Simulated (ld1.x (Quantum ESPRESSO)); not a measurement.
Building the TM potential for Lr (Z = 103) (LDA (PZ), fully relativistic).

lawrencium (Lr), norm-conserving Troullier–Martins (Kleinman–Bylander form), made with ld1.x (Quantum ESPRESSO) 7.5 (LDA (PZ), fully relativistic). Core [Xe] 4f14 5d10 6s2, reference 5f14 6p6 6d0 7s2 7p1. Waves: 7s (bound): rc 2.30 bohr; 6p (bound): rc 2.15 bohr; 5f (bound): rc 1.25 bohr; 6d (bound, empty): rc 2.55 bohr. Local part: the d channel. Core correction: none.

Open shells are filled in proportion to 2j + 1 (rel_dist='average').

Occupied shells without a wave of their own: 7p. They enter only through the test configuration that unscreens the potential.

All-electron outer shells of the reference configuration (LDA (PZ), scalar-relativistic, ld1.x):

```csv
shell,level (eV),outermost node (bohr),outermost maximum (bohr)
5d,-160.58,0.36,0.64
6s,-73.99,0.62,1.07
6p,-32.61,0.72,1.32
5f,-14.47,0.35,0.76
7s,-6.82,1.40,2.79
6d,-3.21,0.86,2.02
7p,-1.99,1.84,4.22
```

Results:

- Cutoffs needed: 200 Ry and 300 Ry (the cutoffs (Ry, on a coarse ladder) from which the occupation-weighted sum of valence levels, in a spherical-Bessel basis at the reference potential, stays within 10 and 1 mRy of its value at 400 Ry)
- Ghost test: ghost state, extra bound levels that the all-electron valence spectrum of the same l lacks: s at -12.9 eV; a true bound ghost makes a file unfit for plane-wave use (spherical-Bessel basis up to 400 Ry, 20 bohr box)
- Configuration tests: 2 of 7 tests not solved or not reliable; not counted: 5f13 6p6 6d1 7s2 7p0 (solver errors, printed error -5062 eV); 5f14 6p5 6d0 7s2 7p1 (solver errors, printed error -4268 eV)

Generation and tests took about 8.6 s on one core of a shared server CPU.
